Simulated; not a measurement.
Input (B2GP-PLYP/def2-TZVPD):

Input:
```yaml
crystal:
  periodic: [false, false, false]
  atoms:
    - {symbol: Sc, position_ang: [-0.00000000, -0.00000000, -0.00000000]}
    - {symbol: F, position_ang: [-1.64065751, -0.99238502, 0.05453133]}
    - {symbol: F, position_ang: [0.02527590, 1.77173437, -0.73476338]}
    - {symbol: F, position_ang: [1.61538161, -0.77934935, 0.68023204]}
basis:
  gaussian:
    orbitals: def2-TZVPD
hamiltonian:
  xc: {name: B2GP-PLYP}
total_charge: -1
magnetization: {spin_polarized: true, initial_magnetization: 1}
correlation: {electrons: outside_noble_gas}
```

End of the output:

```
integrals: 0.25 GiB planned
1214 factors; integrals over basis functions are off by at most 5.6e-4 eV
mean field: 1.11 GiB planned
mean field evaluation 1: about -28837.2533 eV, gradient 1.6e1 eV
mean field evaluation 2: about -28837.2762 eV, gradient 1.6e1 eV
mean field evaluation 4: about -28838.8698 eV, gradient 2.3e0 eV
mean field evaluation 8: about -28838.9867 eV, gradient 6.9e-1 eV
mean field evaluation 16: about -28839.0011 eV, gradient 2.2e-3 eV
mean field -28839.00113237 eV, -1059.8137438376 hartree, gradient 4.7e-6 eV, S^2 0.751160; 0 other end points of the search recorded, 0 dependent functions left out
12 core orbitals not correlated
reference -28839.00124577 eV, -1059.8137480051 hartree; 13, 12 occupied and 143, 144 virtual orbitals, 1214 factors
second order -26.59899139 eV of doubles, -0.00000000 eV of singles
Total energy: -28848.57688268 eV, -1060.1656461706 hartree
```

The spin state was set by rule; other spins were not relaxed.
